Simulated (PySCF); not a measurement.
Simulated Si 2p region for `[SiH3]P[SiH2]C1CCC1`, binding energy against the vacuum level.

Every computed line was given a Gaussian of 0.5 eV full width at half maximum and an area set by the number of equivalent atoms (split 2:1 within a doublet); the highest printed point is 100. Computed, not measured: delta-SCF UKS SCAN, pcX-2 on the ionised atom, pcseg-1 elsewhere, spin-free X2C in PySCF 2.14.0.

| binding energy (eV) | intensity |
| --- | --- |
| 105.5 | 0 |
| 105.6 | 1 |
| 105.7 | 3 |
| 105.8 | 8 |
| 105.9 | 19 |
| 106.0 | 37 |
| 106.1 | 58 |
| 106.2 | 78 |
| 106.3 | 90 |
| 106.4 | 97 |
| 106.5 | 100 |
| 106.6 | 100 |
| 106.7 | 94 |
| 106.8 | 82 |
| 106.9 | 69 |
| 107.0 | 58 |
| 107.1 | 51 |
| 107.2 | 44 |
| 107.3 | 36 |
| 107.4 | 25 |
| 107.5 | 15 |
| 107.6 | 7 |
| 107.7 | 3 |
| 107.8 | 1 |
| 107.9 | 0 |

Problem. Count the maxima, the lines and the sites behind this envelope.

Solution. The curve has 1 maximum (at 106.5 eV). Under it lie 4 lines from 2 inequivalent silicon sites, each drawn as a 2p3/2, 2p1/2 pair. At this width some lines have no maximum of their own.

Problem. Decompose the envelope and assign each component. Numbering: `[SiH3:1][PH:2][SiH2:3][CH:4]1[CH2:5][CH2:6][CH2:7]1`.

Solution. 
| position (eV) | relative area | line | atoms | environment |
| --- | --- | --- | --- | --- |
| 106.24 | 0.67 | Si 2p3/2 | Si3 | SiH2 silicon |
| 106.60 | 0.67 | Si 2p3/2 | Si1 | SiH3 silicon |
| 106.86 | 0.33 | Si 2p1/2 | Si3 | SiH2 silicon |
| 107.22 | 0.33 | Si 2p1/2 | Si1 | SiH3 silicon |

The listed Si 2p3/2 values span 0.36 eV, from Si3 (bonded to C, 2 H and P) to Si1 (bonded to 3 H and P). Summing the Pauling electronegativity differences to the bonded atoms, each weighted by its formal bond order, gives +1.54 for the lowest site and +1.19 for the highest; the largest sum, +1.54, belongs to Si3, 0.36 eV below the top. The smallest sum, +1.19, belongs to Si1, 0.36 eV above the lowest.

No satellites, vibrations or lifetime broadening are included. 2p3/2 and 2p1/2 are the ΔSCF energy of one spin-free 2p hole plus the eigenvalues of a spin–orbit and ligand-field matrix of the shell. 2p1/2 minus 2p3/2 (ligand field included): Si 0.62 eV. Geometry: PBE0-D3(BJ)/def2-SVP, one conformer, isolated molecule.

The values belong to the conformer `[SiH3:1][PH:2][SiH2:3][CH:4]1[CH2:5][CH2:6][CH2:7]1`: Si1–P2–Si3–C4 -75°, P2–Si3–C4–C5 72°.

The PySCF run behind this (20 atoms in its input) needed 9.5 min on one thread of Intel Xeon at 2.5 GHz, with a peak memory of 0.82 GiB. The host was shared, so the time is rough.
